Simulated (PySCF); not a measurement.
CH$_{3}$Te, charge +1, singlet, at a GFN2-xTB geometry (a state made from the parent by changing its charge) (all electrons, no relativity), atoms displaced at random by about 0.05 Å a coordinate; PBE/STO-3G in PySCF.

PySCF was given this input:
```python
from pyscf import gto, scf, dft
from pyscf.geomopt import geometric_solver

mol = gto.Mole()
mol.atom = '''
    C    -1.75934511   -0.10468855   -0.03924089
    Te    0.38214773    0.01960131    0.09073918
    H    -2.16187716   -0.83790804   -0.60196122
    H    -2.09906064   -0.19311399    1.12244672
    H    -2.03019202    0.86755376   -0.28494017
'''
mol.basis = 'sto-3g'
mol.charge = 1
mol.verbose = 3
mol.build()

def method(m):
    mf = dft.RKS(m)
    mf.xc = 'pbe'
    return mf

conv, mol_eq = geometric_solver.kernel(method(mol), maxsteps=100)
print('optimisation converged:', conv)
print(mol_eq.tostring(format='xyz'))
mf = method(mol_eq)
mf.kernel()
```

Question: Predict the main parts of the log of this PySCF run.

Answer: 
```
Custom engine selected.
Bonds will be generated from interatomic distances less than 1.20 times sum of covalent radii
15 internal coordinates being used (instead of 15 Cartesians)
Internal coordinate system (atoms numbered from 1):
Distance 1-2
Distance 1-3
Distance 1-4
Distance 1-5
Angle 2-1-3
Angle 2-1-4
Angle 2-1-5
Angle 3-1-4
Angle 3-1-5
Angle 4-1-5
Translation-X 1-5
Translation-Y 1-5
Translation-Z 1-5
Rotation-A 1-5
Rotation-B 1-5
Rotation-C 1-5
<class 'geometric.internal.Distance'> : 4
<class 'geometric.internal.Angle'> : 6
<class 'geometric.internal.TranslationX'> : 1
<class 'geometric.internal.TranslationY'> : 1
<class 'geometric.internal.TranslationZ'> : 1
<class 'geometric.internal.RotationA'> : 1
<class 'geometric.internal.RotationB'> : 1
<class 'geometric.internal.RotationC'> : 1
> ===== Optimization Info: ====
> Job type: Energy minimization
> Maximum number of optimization cycles: 100
> Initial / maximum trust radius (Angstrom): 0.100 / 0.300
> Convergence Criteria:
> Will converge when all 5 criteria are reached:
>  |Delta-E| < 1.00e-06
>  RMS-Grad  < 3.00e-04
>  Max-Grad  < 4.50e-04
>  RMS-Disp  < 1.20e-03
>  Max-Disp  < 1.80e-03
> === End Optimization Info ===

Geometry optimization cycle 1
Cartesian coordinates (Angstrom)
 Atom        New coordinates             dX        dY        dZ
   C  -1.759345  -0.104689  -0.039241    0.000000  0.000000  0.000000
  Te   0.382148   0.019601   0.090739    0.000000  0.000000  0.000000
   H  -2.161877  -0.837908  -0.601961    0.000000  0.000000  0.000000
   H  -2.099061  -0.193114   1.122447    0.000000  0.000000  0.000000
   H  -2.030192   0.867554  -0.284940    0.000000  0.000000  0.000000

WARN: Mole.unit (angstrom) is changed to Bohr

SCF not converged.
SCF energy = -6587.64323457275
--------------- RKS_Scanner gradients ---------------
         x                y                z
0 C    -0.0545634577    -0.0154859260    -0.1466849797
1 Te     0.0027051309     0.0044665813     0.0075245180
2 H     0.0354008282     0.0695669586     0.0627520832
3 H    -0.0067041987     0.0018449671     0.0518866651
4 H     0.0231863804    -0.0604251270     0.0245014962
----------------------------------------------
cycle 1: E = -6587.64323457  dE = -6587.64  norm(grad) = 0.205858
Traceback (most recent call last):
  File "input.py", line 22, in <module>
RuntimeError: Nuclear gradients of <pyscf.scf.hf.RKS_Scanner object> not converged
```

The program stopped with an error.
